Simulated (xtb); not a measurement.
H$_{10}$Si$_{4}$, triplet, at the geometry of the source list (a higher spin typed on purpose: for a closed-shell molecule this is an excited state); xtb with GFN2-xTB.

A correct input:

Input for xtb:
```
$ xtb mol.xyz --gfn 2 --chrg 0 --uhf 2 --json

# file mol.xyz
14

Si     2.09880000    -0.87300000     0.89290000
Si     1.09490000     1.11200000     0.25760000
Si    -0.71730000     0.79770000    -1.16240000
Si    -2.37460000    -0.52120000    -0.23230000
H      3.28050000    -0.73640000     1.74650000
H      1.15460000    -1.72180000     1.62540000
H      2.52530000    -1.64310000    -0.27930000
H      2.09350000     2.03230000    -0.31060000
H      0.63210000     1.83500000     1.45550000
H     -0.23430000     0.17600000    -2.40820000
H     -1.28150000     2.07290000    -1.63420000
H     -2.84200000     0.04230000     1.03770000
H     -3.56690000    -0.71180000    -1.06040000
H     -1.86320000    -1.86090000     0.07180000
```

It converges to -11.83887 Eh.

Edit:
```diff
-$ xtb mol.xyz --gfn 2 --chrg 0 --uhf 2 --json
+$ xtb mol.xyz --gfn 2 --uhf 2 --json
+# file .CHRG
+1
+
```

### Question
What happens when this is run?

### Answer
A .CHRG file left from another job sets the charge, as no --chrg was typed. The run ends without an error, but with the wrong result: -11.53580 Eh against -11.83887 Eh for the correct input (190.2 kcal/mol). Signs: gap 3.43 eV in place of 0.26 eV; gradient norm 0.053 Eh/bohr in place of 0.039 Eh/bohr.

Edit:
```diff
-Si     2.09880000    -0.87300000     0.89290000
+Sl    2.09880000   -0.87300000    0.89290000
```

### Question
What happens when this is run?

### Answer
The element symbol of atom 1 was typed as Sl. The program stops before any SCF cycle: `-1- Error: Cannot map symbol to atomic number`.

Edit:
```diff
-H      0.63210000     1.83500000     1.45550000
+H     0.88664000    1.43735000    0.79665500
```

### Question
Predict the outcome of the edited job.

### Answer
Atom 9 was placed far too close to atom 2. The run ends without an error, but with the wrong result: -8.22456 Eh against -11.83887 Eh for the correct input (3.61 Eh). Signs: gap 0.08 eV in place of 0.26 eV; gradient norm 18.127 Eh/bohr in place of 0.039 Eh/bohr.

Edit:
```diff
-$ xtb mol.xyz --gfn 2 --chrg 0 --uhf 2 --json
+$ xtb mol.xyz --gfn 2 --chrg 0 --uhf 2 --iterations 3 --json
```

### Question
What does the program do after this edit?

### Answer
--iterations 3 is too few SCF cycles. The run doesn't converge: `-1- scf: Self consistent charge iterator did not converge`.
